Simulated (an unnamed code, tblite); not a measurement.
Cost and result up the ladder for (NMe2)3Si-S-SiH3 (C₆H₂₁N₃SSi₂) (33 atoms). Total charge 0; singlet. Geometry: r2SCAN-D4/def2-SVP.

```xyz
33

Si    0.180   -0.255    0.316
N    -0.789   -1.451   -0.477
C    -0.313   -2.525   -1.321
C    -2.229   -1.291   -0.493
N    -0.511    0.243    1.819
C    -0.430   -0.587    3.002
C    -1.305    1.438    1.996
N     0.395    1.150   -0.682
C     1.015    2.359   -0.177
C    -0.087    1.254   -2.042
S     2.112   -1.171    0.759
Si    3.120   -0.518   -1.020
H    -0.486   -2.329   -2.401
H     0.763   -2.686   -1.167
H    -0.831   -3.472   -1.074
H    -2.539   -0.521    0.232
H    -2.615   -0.994   -1.492
H    -2.735   -2.236   -0.214
H    -1.431   -0.940    3.325
H     0.020   -0.039    3.853
H     0.192   -1.476    2.815
H    -0.863    2.123    2.748
H    -1.395    1.986    1.047
H    -2.332    1.195    2.341
H     1.429    2.187    0.829
H     0.294    3.198   -0.109
H     1.844    2.690   -0.832
H     0.732    1.509   -2.744
H    -0.865    2.039   -2.145
H    -0.525    0.298   -2.366
H     3.450    0.937   -1.006
H     2.335   -0.827   -2.254
H     4.398   -1.287   -1.065
```

The unnamed code on 2 threads of AMD EPYC 7R13 on a shared host and a share (18 GiB) of an NVIDIA H100 80GB HBM3; xTB runs through tblite. Times are rough, summed over both states, and most runs start from the orbitals of an earlier one. PBE0-D4/def2-TZVP serves as the yardstick here, not as an exact answer. The other state is a doublet.

The xTB rows come from tblite. HSE06 is defined as in plane-wave codes, on full-range PBE exchange. Single mean-field runs in def2-TZVP are fitted with def2-universal-jkfit. HOMO above LUMO, or a gap near zero within one spin, warns that the state may not be the lowest or that an electron is smeared out.

Raw xTB energies of ions are shifted by several eV.

```json
{"level": "GFN2-xTB", "functions": "84", "wall time": "–", "vertical IE (eV)": "11.79", "difference from PBE0-D4/def2-TZVP (eV)": "4.10", "remarks": "–"}
{"level": "GFN1-xTB", "functions": "105", "wall time": "–", "vertical IE (eV)": "12.28", "difference from PBE0-D4/def2-TZVP (eV)": "4.59", "remarks": "–"}
{"level": "PBE-D4/def2-TZVP", "functions": "516", "wall time": "7 s", "vertical IE (eV)": "7.22", "difference from PBE0-D4/def2-TZVP (eV)": "-0.48", "remarks": "gap within one spin near zero (+1 doublet)"}
{"level": "HSE06-D4/def2-TZVP", "functions": "516", "wall time": "7.8 s", "vertical IE (eV)": "7.66", "difference from PBE0-D4/def2-TZVP (eV)": "-0.03", "remarks": "–"}
{"level": "PBE0-D4/def2-TZVP (with forces)", "functions": "516", "wall time": "9.7 s", "vertical IE (eV)": "7.69", "difference from PBE0-D4/def2-TZVP (eV)": "0.00", "remarks": "–"}
```
